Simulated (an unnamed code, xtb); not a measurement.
Ranking isomers of C3H7PSi

5 gas-phase structures of C3H7PSi, from a drawn sample of its isomers (lower ones may exist). Each was relaxed with GFN2-xTB; where two conformers were screened, the lower at r2SCAN-D4/def2-SVP is listed:

A. `CC#C[SiH2]P`, a singlet
B. `C#C[Si@H](C)P`, a singlet
C. `CC1=C([SiH3])P1`, a singlet
D. `C[SiH](C)C#P`, a singlet
E. `C[SiH2]P1C=C1`, a singlet

Question: Estimate their order in r2SCAN-D4/def2-SVP energy at these geometries, lowest first.

Answer: Calculated order at r2SCAN-D4/def2-SVP: D (0.0), B (20.6), A (21.9), C (30.9), E (35.0) kcal/mol.

Energies above the lowest of each column, in kcal/mol; the last columns are at B3LYP/def2-SVP geometries and were run for some of them only (a dash: not run or not comparable):

| structure | GFN2-xTB | HF/STO-3G | r2SCAN-D4/def2-SVP | B3LYP/def2-SVP | CCSD(T)/def2-SVP + ΔMP2/def2-TZVPP |
| --- | --- | --- | --- | --- | --- |
| D | 8.7 | 0.0 | 0.0 | 0.0 | 0.0 |
| B | 14.0 | 9.8 | 20.6 | 17.9 | 20.3 |
| A | 0.0 | 12.5 | 21.9 | 17.9 | 24.7 |
| C | 8.4 | 34.0 | 30.9 | – | – |
| E | 23.2 | 38.6 | 35.0 | – | – |

CCSD(T)/def2-SVP + ΔMP2/def2-TZVPP puts D lowest of those it was run on; GFN2-xTB picks A. Flexible structures stand in one conformer each, not always the lowest. A keeps a small imaginary mode. Frequencies (GFN2-xTB) were run for A, B, D alone. ΔMP2 is the change of the MP2 energy from the smaller to the larger basis.

Over these structures GFN2-xTB departs from r2SCAN-D4/def2-SVP by 9.5 kcal/mol on average once a common shift is removed. The r2SCAN-D4/def2-SVP energy: about 1.8 s on a shared host (unnamed code).

Hardware for the timed runs behind this: 2 threads of Intel Xeon Platinum 8488C (Sapphire Rapids). The machines were shared, and the unnamed code was a development build.
